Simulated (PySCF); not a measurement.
Po (polonium, neutral) across methods

[Xe] 4f14 5d10 6s2 6p3 6d1, high-spin 5D determinant (an excited configuration). All numbers are calculated (PySCF 2.14, a scalar-relativistic core potential, in aug-cc-pVTZ-PP with one added diffuse shell each of d, f type with ECP60MDF (6s5p5d3f, 67 functions)).

```
   method  E (hartree)  mean ε 6s β (eV)  mean ε 6p α (eV)  mean ε 6d α (eV)  Σ⟨r²⟩ (bohr²)   ⟨S²⟩
   r2SCAN    -237.6765           -19.149            -9.814            -0.830          106.2  6.003
      PBE    -237.5924           -19.151            -9.348            -0.907          106.8  6.001
BHandHLYP    -237.4560           -21.278           -11.502            -1.302          108.7  6.001
      UHF   -236.52416           -21.919           -13.579            -1.809          109.7  6.005
     PW91    -237.6816           -19.203            -9.371            -0.912          106.1  6.001
    B97-3    -237.6051           -20.324           -10.596            -1.190          110.3  6.002
     PBE0    -237.5743           -20.150           -10.559            -1.188          106.7  6.002
      LDA    -237.2561           -19.604            -9.396            -0.861          105.1  6.001
```

(1) Estimate the same row for wB97M-V.

Energies and moments cover only the electrons outside the core potential. Spin-orbit coupling is strong in this species (close to jj coupling), so the high-spin LS determinant is a model state, not a physical level. The outer electron is Rydberg-like, and this basis confines it to a smaller radius and binds it less than a complete one would.

## Answers

(1) E (hartree) = -237.5021; mean ε 6s β (eV) = -22.211; mean ε 6p α (eV) = -12.530; mean ε 6d α (eV) = -1.885; Σ⟨r²⟩ (bohr²) = 102.3; ⟨S²⟩ = 6.002.
